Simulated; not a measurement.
`BC1(C)C=N1` + `N=C(N)F` → `BNC(=N)F` + `CC1C=N1`  (ligand exchange at a B–C bond)

Isolated molecules relaxed with PBE0-D4/def2-TZVP; ΔE leaves out vibrations. CCSD(T)/CBS is the MP2 limit (def2-TZVPP, def2-QZVPP) plus CCSD(T) − MP2 in def2-TZVPP, frozen cores. DFT in def2-TZVPP. HSE06 is defined as in plane-wave codes. One conformer a species, not always the lowest.

`BC1(C)C=N1`:

```xyz
11

B     1.208    0.695   -0.737
C     0.054   -0.116   -0.152
C    -1.123    0.535    0.530
C     0.338   -1.535    0.168
N    -0.283   -1.486   -0.893
H     2.018    0.155   -1.431
H     1.323    1.859   -0.479
H    -0.783    1.192    1.335
H    -1.690    1.149   -0.175
H    -1.805   -0.203    0.956
H     0.743   -2.245    0.878
```

`N=C(N)F`:

```xyz
7

N    -1.039   -0.063   -0.924
C    -0.295   -0.044    0.083
N     1.001    0.353    0.112
F    -0.696   -0.385    1.326
H    -1.985   -0.335   -0.684
H     1.444    0.451   -0.784
H     1.570    0.023    0.871
```

`BNC(=N)F`:

```xyz
9

B     0.084    0.095    1.546
N     0.579   -0.226    0.268
C    -0.063   -0.053   -0.940
N    -1.203    0.414   -1.121
F     0.745   -0.475   -1.936
H     0.802   -0.134    2.471
H    -0.999    0.570    1.652
H     1.498   -0.628    0.165
H    -1.444    0.437   -2.105
```

`CC1C=N1`:

Cartesian coordinates in Å:
```
C -0.231 0.770 -0.770
C 0.083 -0.539 -0.110
C 0.405 -0.660 1.291
N -0.778 -0.988 1.068
H -1.038 0.654 -1.500
H -0.542 1.514 -0.034
H 0.643 1.159 -1.300
H 0.380 -1.343 -0.781
H 1.078 -0.566 2.136
```

```csv
level,ΔE (kJ/mol),difference from CCSD(T)/CBS
revPBE-D4,-97.5,9.4
BLYP-D4,-101.1,5.8
r2SCAN-D4,-100.5,6.4
PBE0-D4,-104.1,2.8
BHLYP-D4,-110.3,-3.4
ωB97X-V,-107.8,-0.9
PBE-QIDH,-106.8,0.1
r2SCAN0,-105.3,1.6
HSE06,-105.1,1.8
BHLYP,-112.0,-5.1
RPA@PBE/def2-TZVPP,-107.3,-0.4
CCSD/def2-SVP,-123.8,-16.9
HF/def2-TZVPP,-115.9,-9.0
HF/CBS(def2),-116.1,-9.2
MP2/CBS(def2),-102.7,4.2
CCSD/CBS(def2),-109.2,-2.3
CCSD(T)/CBS,-106.9,0
```

Largest T1 diagnostic among the species: 0.014.

From BLYP to BHLYP (50 % exact exchange), in def2-TZVPP and without D4, ΔE moves by −8.3 kJ/mol. Leaving LDA and LC-ωPBE aside and taking each functional with its dispersion term where it has one, the values, not all of them listed here, spread over 12.8 kJ/mol, from CAM-B3LYP-D4 to revPBE-D4. LDA lies −3.7 kJ/mol from PBE without D4.

CCSD(T)/CBS has its own doubt, a few kJ/mol and more with outer-core shells, so smaller differences from it don't rank the levels.

Wall-clock times of runs on species here (7 to 11 atoms): revPBE-D4/def2-TZVPP single point (4 runs), 1.5 to 2.5 s each; PBE-D4/def2-TZVPP single point (4 runs), 1.8 to 3.1 s each; CAM-B3LYP-D4/def2-TZVPP single point (4 runs), 2.3 to 3.8 s each; CCSD(T)/def2-SVP single point (4 runs), 1.9 to 6 s each; MP2/def2-QZVPP single point (4 runs), 12 to 32 s each; PBE0-D4/def2-TZVP vibrational analysis (4 runs), 57 s to 3.2 min each. They ran on 2 threads of Arm Neoverse V1 or Arm Neoverse V2. The hosts were shared, and the program was a development build.
